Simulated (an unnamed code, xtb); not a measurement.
Molecule: C3H4Cl (charge 0, doublet). It need not be the lowest isomer of its formula. 
Coordinates optimised at B3LYP-D3(BJ)/def2-TZVP (unnamed code):
```xyz
8

C     -1.9715     0.0061    -0.6626
C     -0.7536    -0.0651    -1.1101
C      0.6418    -0.0785    -0.7570
Cl     0.8933     0.0583     1.0772
H     -2.8334    -0.0201    -1.3206
H     -2.1693     0.0961     0.4062
H      1.1843     0.7644    -1.1798
H      1.1319    -1.0076    -1.0404
```
Charge 0, spin multiplicity 2.

Harmonic wavenumbers from GFN2-xTB (xtb, at its own minimum), cm⁻¹: 96, 247, 324, 364, 368, 825, 881, 914, 1009, 1068, 1103, 1349, 1386, 1911, 2936, 2998, 3002, 3038.

**Question.** Give the harmonic wavenumbers at B3LYP-D3(BJ)/def2-TZVP (unnamed code, finite differences of forces, unscaled).

**Answer.** 158, 216, 442, 444, 561, 899, 913, 930, 979, 1173, 1243, 1412, 1467, 1790, 3067, 3084, 3133, 3165 cm⁻¹. Zero-point energy 35.8 kcal/mol.

**Question.** From these and the geometry, give the ideal-gas thermochemistry at 298.15 K and 1 atm (rigid rotor, harmonic oscillator).

**Answer.** Point group Cs, rotational symmetry number 1. Rotational constants 15.38, 3.487, 2.895 GHz. S(trans) 38.88, S(rot) 25.14, S(vib) 7.34, S(elec, spin only) 1.38, S 72.7 cal/(mol K). H(298) - H(0) 3.71 kcal/mol; G - E(el) 17.9 kcal/mol.
